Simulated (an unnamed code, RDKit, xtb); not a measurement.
System: 1,1-bis(methylselanyl)ethane, C4H10Se2, net charge 0, singlet state. SMILES: C[Se]C(C)[Se]C

Atoms: C1, Se2, C3, C4, Se5, C6, H7, H8, H9, H10, H11, H12, H13, H14, H15, H16. Bonds: C1-Se2, C1-H7, C1-H8, C1-H9, Se2-C3, C3-C4, C3-Se5, C3-H10, C4-H11, C4-H12, C4-H13, Se5-C6, C6-H14, C6-H15, C6-H16.

Optimised bond lengths (Å) and angles (degrees) at several levels: GFN-FF with xtb; UFF with RDKit; GFN1-xTB with xtb; GFN2-xTB with xtb; B3LYP-D3(BJ)/def2-TZVP with the unnamed code.

```csv
coordinate,GFN-FF,UFF,GFN1-xTB,GFN2-xTB,B3LYP-D3(BJ)/def2-TZVP
C1-Se2,1.901,1.949,1.948,(withheld),1.960
C1-H7,1.087,1.110,1.086,(withheld),1.088
C1-H8,1.087,1.109,1.086,(withheld),1.087
Se2-C3,1.946,1.954,1.951,(withheld),1.969
C3-C4,1.509,1.523,1.514,(withheld),1.518
C3-Se5,1.948,1.957,1.948,(withheld),1.979
C3-H10,1.095,1.111,1.088,(withheld),1.089
C4-H11,1.092,1.110,1.091,(withheld),1.091
Se2-C1-H7,110.2,109.9,111.4,(withheld),110.1
Se2-C1-H8,110.1,110.1,110.5,(withheld),109.4
```

Question: Some entries are withheld; supply them.

Answer: 
- C1-Se2, GFN2-xTB: 1.948
- C1-H7, GFN2-xTB: 1.088
- C1-H8, GFN2-xTB: 1.088
- Se2-C3, GFN2-xTB: 1.976
- C3-C4, GFN2-xTB: 1.512
- C3-Se5, GFN2-xTB: 1.998
- C3-H10, GFN2-xTB: 1.096
- C4-H11, GFN2-xTB: 1.089
- Se2-C1-H7, GFN2-xTB: 109.4
- Se2-C1-H8, GFN2-xTB: 108.8
